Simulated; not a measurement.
Species: Np3+. Configuration: [Rn] 5f4.

All-electron calculation, Dirac Kohn-Sham, Wu-Cohen GGA, spin-unpolarised, spherical densities, point nucleus; open shells fill j = l - 1/2 first. Program: a radial shooting solver on a logarithmic mesh with Libxc functionals.

Energy parts (Ry):
| part | energy |
|---|---|
| total | -57752.8661 |
| kinetic | 71317.3779 |
| electron-nucleus | -149443.7894 |
| Hartree | 21345.7729 |
| exchange-correlation | -972.2276 |

Orbitals (lengths in bohr, moments of r in powers of bohr; <r^-3> diverges for s and p1/2; r(max) is where P^2 peaks):
orbital  occ.  eigenvalue (Ry)  <r^-3>    r(max)
1s1/2       2        -8742.850       -  0.007952
2s1/2       2        -1640.826       -   0.04772
2p1/2       2        -1582.487       -   0.03396
2p3/2       4        -1285.375   36750   0.04303
3s1/2       2        -416.9156       -    0.1348
3p1/2       2        -390.4670       -    0.1247
3p3/2       4        -321.8105    9158    0.1427
3d3/2       4        -280.2330    1632    0.1096
3d5/2       6        -266.3969    1248    0.1144
4s1/2       2        -108.1935       -    0.2998
4p1/2       2        -96.25366       -    0.2957
4p3/2       4        -78.25318    2430    0.3306
4d3/2       4        -59.33244   407.0    0.3181
4d5/2       6        -56.03578   302.7    0.3281
4f5/2       6        -31.15631   75.19    0.2783
4f7/2       8        -30.28923   70.27    0.2827
5s1/2       2        -25.49527       -    0.6214
5p1/2       2        -20.82625       -    0.6389
5p3/2       4        -16.50509   580.8    0.7110
5d3/2       4         -9.69105   80.68    0.7666
5d5/2       6         -9.04946   59.12    0.7902
5f5/2       4         -1.99985   6.712     1.011
5f7/2       0         -1.92667   6.110     1.031
6s1/2       2         -5.32803       -     1.320
6p1/2       2         -3.96382       -     1.437
6p3/2       4         -3.23816   94.40     1.628

The highest occupied level is 5f5/2 at -27.209 eV. For comparison, the ionisation energy in NIST's Atomic Spectra Database is 33.8 eV (semi-empirical). In exact Kohn-Sham theory the highest level is minus the ionisation energy, but local and semilocal functionals leave it too shallow, through self-interaction and a potential that decays too fast; potentials with the right tail come closer. The density falls to 0.001 e/bohr^3 at r = 3.57 bohr.

Beside tabulated values, note that spin-unpolarised runs miss the spin-polarisation part of the exchange energy of open shells.

Cost: the run behind this took 0.22 s of wall time on one thread (processor not recorded).
